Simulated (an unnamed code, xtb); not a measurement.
## Two structures of CH9O2PSi3

Structure I: a triplet given by its coordinates. Structure II: `P[Si@H]1CO[SiH2][SiH2]O1`, a singlet. Both are isolated molecules in the gas phase, relaxed with B3LYP/def2-SVP; the shapes shown needn't be the lowest conformers.

I (Å):

| atom | x (Å) | y (Å) | z (Å) |
| --- | --- | --- | --- |
| C | 1.5189 | -2.3909 | -1.6261 |
| O | 0.8107 | -0.9903 | 0.7666 |
| O | -0.6359 | -0.5192 | -1.4774 |
| P | -1.3772 | -3.2321 | 0.1168 |
| Si | 0.1427 | -1.6849 | -0.5800 |
| Si | 0.8863 | -0.0842 | 2.1529 |
| Si | -1.7797 | 0.6676 | -1.7108 |
| H | 1.1248 | -2.8348 | -2.5536 |
| H | 2.2248 | -1.5891 | -1.8992 |
| H | 2.0753 | -3.1664 | -1.0765 |
| H | 2.2987 | 0.3268 | 2.3846 |
| H | 0.0354 | 1.1349 | 2.0243 |
| H | 0.4118 | -0.8870 | 3.3161 |
| H | -1.2491 | 1.9840 | -1.2257 |
| H | -2.0753 | 0.7507 | -3.1768 |
| H | -1.6696 | -3.6140 | -1.2360 |

Close contacts (Å): C1–Si5 1.87, O2–Si5 1.66, O2–Si6 1.66, O3–Si5 1.66, O3–Si7 1.66, P4–Si5 2.28, C1–H8 1.10, C1–H9 1.10, C1–H10 1.10, P4–H16 1.44, Si6–H11 1.49, Si6–H12 1.49, Si6–H13 1.49, Si7–H14 1.50, Si7–H15 1.50.

II (Å):

```yaml
atoms:
  - { symbol: C, position_ang: [-0.5607, -0.1337, 1.0234] }
  - { symbol: O, position_ang: [0.8133, -0.4951, 1.1871] }
  - { symbol: O, position_ang: [-0.5256, -1.4101, -1.5610] }
  - { symbol: P, position_ang: [-1.6606, -3.3667, 0.8687] }
  - { symbol: Si, position_ang: [-1.4413, -1.3494, -0.1616] }
  - { symbol: Si, position_ang: [1.9910, -0.2066, 0.0178] }
  - { symbol: Si, position_ang: [1.0808, -1.1357, -1.9722] }
  - { symbol: H, position_ang: [-1.8551, -4.0749, -0.3576] }
  - { symbol: H, position_ang: [-0.2511, -3.6012, 0.9018] }
  - { symbol: H, position_ang: [-2.8032, -0.8536, -0.5096] }
  - { symbol: H, position_ang: [-1.0375, -0.1427, 2.0192] }
  - { symbol: H, position_ang: [-0.6639, 0.9049, 0.6461] }
  - { symbol: H, position_ang: [3.2293, -0.8770, 0.4997] }
  - { symbol: H, position_ang: [2.2581, 1.2628, -0.1137] }
  - { symbol: H, position_ang: [1.7249, -2.4256, -2.3640] }
  - { symbol: H, position_ang: [1.1354, -0.2235, -3.1524] }
```

Question: Which of the two would you expect CCSD(T)/def2-SVP + ΔMP2/def2-TZVPP electronic energies to favour?

Answer: Structure II; the calculation gives E(II) − E(I) = −15.4 kJ/mol.

The same difference at several levels:

```json
{"level": "B3LYP/def2-SVP", "geometry": "B3LYP/def2-SVP", "E(II) − E(I) (kJ/mol)": "−17.1", "departure from the last row (kJ/mol)": "−1.8", "job, with rough time for the two": "optimisation, 5.2 min"}
{"level": "HF/def2-SVP", "geometry": "B3LYP/def2-SVP", "E(II) − E(I) (kJ/mol)": "+81.3", "departure from the last row (kJ/mol)": "+96.7", "job, with rough time for the two": "part of the CCSD(T) run"}
{"level": "MP2/def2-SVP", "geometry": "B3LYP/def2-SVP", "E(II) − E(I) (kJ/mol)": "−5.8", "departure from the last row (kJ/mol)": "+9.6", "job, with rough time for the two": "part of the CCSD(T) run"}
{"level": "CCSD(T)/def2-SVP", "geometry": "B3LYP/def2-SVP", "E(II) − E(I) (kJ/mol)": "−14.2", "departure from the last row (kJ/mol)": "+1.1", "job, with rough time for the two": "single point"}
{"level": "CCSD(T)/def2-SVP + ΔMP2/def2-TZVPP", "geometry": "B3LYP/def2-SVP", "E(II) − E(I) (kJ/mol)": "−15.4", "departure from the last row (kJ/mol)": "", "job, with rough time for the two": "single point, 4.4 min"}
```

HF/def2-SVP puts the two in the other order. The largest departure from CCSD(T)/def2-SVP + ΔMP2/def2-TZVPP is that of HF/def2-SVP, 96.7 kJ/mol. A small imaginary or near-zero mode remains, so no thermal terms are given. Levels run at GFN2-xTB geometries aren't shown. The last row adds to CCSD(T) the change of the MP2 difference between the two basis sets, here −1.1 kJ/mol. The triplet state of I needn't be its ground state.

Open shells are spin-unrestricted. The correlated steps freeze 23 core orbitals. Programs: unnamed code, xtb 6.7.1; the last row on 4 threads of Arm Neoverse V1 on a shared host.

Wall-clock times with 16 atoms in the input: unnamed code (9 runs), 0.28 s to 4.5 min each. They ran on 4 threads of Arm Neoverse V1. Each time covers all that its run computed. The machines were shared with other jobs. The unnamed code was a development build.
